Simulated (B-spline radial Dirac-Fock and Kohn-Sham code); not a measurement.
Form factor and incoherent scattering function of Rn³⁴⁺

System: the Rn³⁴⁺ ion in the configuration 1s2 2s2 2p6 3s2 3p6 3d10 4s2 4p6 4d10 4f6.

Input file task.json (cfg lists n, l and occupation; rrms is the nuclear radius in fm):

```json
{"items": [{
  "Z": 86,
  "q": 34,
  "cfg": [[1, 0, 2], [2, 0, 2], [2, 1, 6], [3, 0, 2], [3, 1, 6], [3, 2, 10], [4, 0, 2], [4, 1, 6], [4, 2, 10], [4, 3, 6]],
  "A": 222,
  "rrms": 5.6915,
  "do": ["scatter"],
  "s": [0.0, 0.05, 0.1, 0.15, 0.2, 0.25, 0.3, 0.35, 0.4, 0.45, 0.5, 0.6, 0.7, 0.8, 0.9, 1.0, 1.1, 1.2, 1.4, 1.6, 1.8, 2.0, 2.5, 3.0, 3.5, 4.0, 5.0, 6.0],
  "pz": [0, 0.1, 0.2, 0.3, 0.4, 0.5, 0.6, 0.8, 1.0, 1.2, 1.4, 1.6, 1.8, 2.0, 2.5, 3.0, 4.0, 5.0, 7.0, 10.0, 15.0, 20.0, 30.0, 40.0, 60.0, 100.0],
  "hv_scatter": [2000, 8047.8, 17479.3, 20000, 30000, 50000, 100000, 1000000]
}]}
```

Run with: `python xray_run.py task.json out`

Calculated with a radial atomic solver, using Dirac-Fock orbitals of the configuration average with a finite nucleus. f₀ is the Fourier transform of the spherical electron density, S the Waller-Hartree incoherent function, and s = sin θ/λ.

| s (Å⁻¹) | f₀ | S |
| --- | --- | --- |
| 0 | 52.000 | 0.000 |
| 0.05 | 51.925 | 0.056 |
| 0.1 | 51.699 | 0.224 |
| 0.15 | 51.327 | 0.500 |
| 0.2 | 50.813 | 0.880 |
| 0.25 | 50.164 | 1.355 |
| 0.3 | 49.387 | 1.919 |
| 0.35 | 48.493 | 2.561 |
| 0.4 | 47.492 | 3.272 |
| 0.45 | 46.397 | 4.040 |
| 0.5 | 45.220 | 4.855 |
| 0.6 | 42.672 | 6.583 |
| 0.7 | 39.955 | 8.381 |
| 0.8 | 37.172 | 10.187 |
| 0.9 | 34.415 | 11.957 |
| 1 | 31.760 | 13.664 |
| 1.1 | 29.270 | 15.295 |
| 1.2 | 26.984 | 16.845 |
| 1.4 | 23.106 | 19.723 |
| 1.6 | 20.145 | 22.342 |
| 1.8 | 17.960 | 24.736 |
| 2 | 16.347 | 26.919 |
| 2.5 | 13.590 | 31.469 |
| 3 | 11.379 | 34.870 |
| 3.5 | 9.358 | 37.445 |
| 4 | 7.690 | 39.476 |
| 5 | 5.646 | 42.530 |
| 6 | 4.696 | 44.715 |

f₀ starts at the number of electrons, 52, and has fallen to half at s ≈ 1.25 Å⁻¹. The sum of ⟨r²⟩ over the electrons is 4.097 bohr².
